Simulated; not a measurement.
The numbers below are computed, except where a source is named.
Se I, configuration [Ar] 3d10 4s2 4p4.

Code: a radial shooting solver on a logarithmic mesh with Libxc functionals. Model: scalar-relativistic Kohn-Sham, BLYP, spin-polarised, spherical densities, point nucleus; open shells are filled with parallel spins first.

Energy parts (hartree):
| part | energy |
|---|---|
| total | -2430.41353 |
| kinetic | 2480.20009 |
| electron-nucleus | -5858.83509 |
| Hartree | 1036.47837 |
| exchange-correlation | -88.25690 |

Orbitals (lengths in bohr, moments of r in powers of bohr; <r^-3> diverges for s and p1/2; r(max) is where P^2 peaks):
| orbital | occ. | eigenvalue (hartree) | <r^4> | r(max) | <r^-3> |
|---|---|---|---|---|---|
| 1s up | 1 | -459.6615 | 0.00001763 | 0.02880 | - |
| 1s down | 1 | -459.6578 | 0.00001763 | 0.02880 | - |
| 2s up | 1 | -59.06767 | 0.003547 | 0.1645 | - |
| 2s down | 1 | -59.06573 | 0.003546 | 0.1645 | - |
| 2p up | 3 | -51.96380 | 0.002579 | 0.1317 | 1228 |
| 2p down | 3 | -51.96040 | 0.002579 | 0.1317 | 1228 |
| 3s up | 1 | -7.83009 | 0.2307 | 0.5021 | - |
| 3s down | 1 | -7.82535 | 0.2303 | 0.5022 | - |
| 3p up | 3 | -5.61001 | 0.2857 | 0.5001 | 174.2 |
| 3p down | 3 | -5.60472 | 0.2846 | 0.5002 | 174.2 |
| 3d up | 5 | -1.94580 | 0.5689 | 0.4522 | 19.93 |
| 3d down | 5 | -1.93866 | 0.5555 | 0.4522 | 19.98 |
| 4s up | 1 | -0.65158 | 22.25 | 1.508 | - |
| 4s down | 1 | -0.60126 | 23.02 | 1.498 | - |
| 4p up | 3 | -0.25268 | 70.04 | 1.799 | 11.45 |
| 4p down | 1 | -0.20592 | 86.57 | 1.804 | 11.00 |

The highest occupied level is 4p down at -5.603 eV. For comparison, the ionisation energy in NIST's Atomic Spectra Database is 9.752 eV (measured). In exact Kohn-Sham theory the highest level is minus the ionisation energy, but local and semilocal functionals leave it too shallow, through self-interaction and a potential that decays too fast; potentials with the right tail come closer. The density falls to 0.001 e/bohr^3 at r = 4.29 bohr. Summed over all electrons, <r^2> = 41.02 bohr^2, which gives a Langevin (diamagnetic) susceptibility term of -32.5 x 10^-6 cm^3/mol.

Cost: the calculation behind this took 0.17 s (wall time) on one thread (processor not recorded).
